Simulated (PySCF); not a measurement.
Job file and geometry (Å, from GFN2-xTB) of an NMR shielding run on SMILES C=CC(=C)[SiH2]P, C₄H₉PSi, GIAO PBE0/pcSseg-1 NMR shielding, non-relativistic, gas phase (PySCF 2.14.0, density-fitted response routines); density fitting, a coarse starting grid and PySCF grid level 2 are the driver's defaults:

```
$ OMP_NUM_THREADS=1 python probes_run.py task.json out

{"job": {"kind": "nmr", "xc": "PBE0", "basis": "pcSseg-1"}, "charge": 0, "multiplicity": 1}
C     -2.382904    -0.856753    -0.147193
C     -1.808003     0.297703    -0.457129
C     -0.376434     0.549718    -0.471357
C      0.078569     1.761234    -0.800592
Si     0.839518    -0.835420    -0.030282
P      2.906092    -0.027077    -0.357085
H     -1.807421    -1.723557     0.128033
H     -3.453266    -0.974731    -0.157683
H     -2.429627     1.143475    -0.729817
H     -0.581624     2.575713    -1.060534
H      1.135639     1.981685    -0.828064
H      0.623743    -1.288470     1.353893
H      0.696268    -1.988051    -0.930959
H      3.538371    -1.175835     0.075036
H      3.016663     0.568355     0.886165
```

**Question.** What does the program print?

**Answer.** 
```
coarse grid: 13176 points
cycle   1  E = -788.0784694665  dE =  4.898e-01  |g| = 3.338e-01  |ddm| = 3.502e+00
cycle   2  E = -788.0803749408  dE = -1.905e-03  |g| = 3.281e-01  |ddm| = 6.895e-01
cycle   3  E = -788.1097398859  dE = -2.936e-02  |g| = 4.731e-02  |ddm| = 3.746e-01
cycle   4  E = -788.1100481471  dE = -3.083e-04  |g| = 3.351e-02  |ddm| = 6.851e-02
cycle   5  E = -788.1103303923  dE = -2.822e-04  |g| = 3.690e-03  |ddm| = 2.892e-02
cycle   6  E = -788.1103337770  dE = -3.385e-06  |g| = 1.573e-03  |ddm| = 6.091e-03
final grid: 117032 points
cycle   7  E = -788.1461838708  dE = -2.353e-05  |g| = 6.542e-03  |ddm| = 2.984e-02
cycle   8  E = -788.1461812946  dE =  2.576e-06  |g| = 7.138e-03  |ddm| = 1.385e-02
cycle   9  E = -788.1461953967  dE = -1.410e-05  |g| = 1.064e-03  |ddm| = 7.904e-03
cycle  10  E = -788.1461957016  dE = -3.049e-07  |g| = 2.047e-04  |ddm| = 1.133e-03
cycle  11  E = -788.1461957115  dE = -9.906e-09  |g| = 6.669e-05  |ddm| = 2.058e-04
cycle  12  E = -788.1461957125  dE = -1.010e-09  |g| = 1.894e-05  |ddm| = 6.447e-05
cycle  13  E = -788.1461957126  dE = -6.776e-11  |g| = 8.092e-06  |ddm| = 2.076e-05
converged SCF energy = -788.1461957126

GIAO shielding tensors (ppm)
atom      isotropic    diamagn.    paramagn.     s11        s22        s33       span
  0 C       62.337     256.703    -194.366    -42.051     66.957    162.104    204.155
  1 C       36.836     252.435    -215.599    -73.787     43.732    140.562    214.350
  2 C       37.342     261.666    -224.324    -66.045     11.288    166.783    232.828
  3 C       44.768     253.723    -208.956    -64.796     47.780    151.318    216.114
  4 Si     405.704     882.645    -476.941    352.450    416.433    448.229     95.780
  5 P      632.290     968.094    -335.804    566.537    613.153    717.180    150.643
  6 H       26.172      33.314      -7.142     23.673     24.453     30.391      6.718
  7 H       26.153      28.556      -2.403     24.565     24.980     28.914      4.350
  8 H       24.835      30.979      -6.143     23.296     23.346     27.862      4.566
  9 H       25.445      31.103      -5.657     23.139     24.696     28.501      5.362
 10 H       25.819      32.205      -6.386     22.679     23.732     31.045      8.367
 11 H       26.682      30.864      -4.182     22.315     25.917     31.812      9.497
 12 H       27.035      30.383      -3.348     23.008     26.066     32.030      9.021
 13 H       30.702      29.837       0.866     25.341     27.089     39.677     14.336
 14 H       30.681      31.091      -0.410     25.441     27.453     39.149     13.707
```

**Question.** Turn these shieldings into chemical shifts. Chemical shifts δ = σref − σ; ¹³C (σ = 186.93 ppm), ²⁹Si (σ = 349.16 ppm), ¹H (σ = 31.72 ppm) vs TMS; ³¹P (σ = 318.38 ppm) vs H3PO4, all at this level.

**Answer.** Averaging equivalent atoms: C 1: 150.1; C 2: 149.6; C 3: 142.2; C 0: 124.6; Si 4: -56.5; P 5: -313.9; H 8: 6.88; H 9: 6.27; H 10: 5.90; H 7: 5.56; H 6: 5.54; H 11/12: 4.86; H 13/14: 1.03 ppm. Experimental scales use liquid or dissolved standards, which lie at an offset from isolated H3PO4.

Size and cost of the density-fitted run: 161 basis functions, 45 s wall time on 1 thread of an Arm Neoverse N1, shared host; peak memory 0.74 GiB.
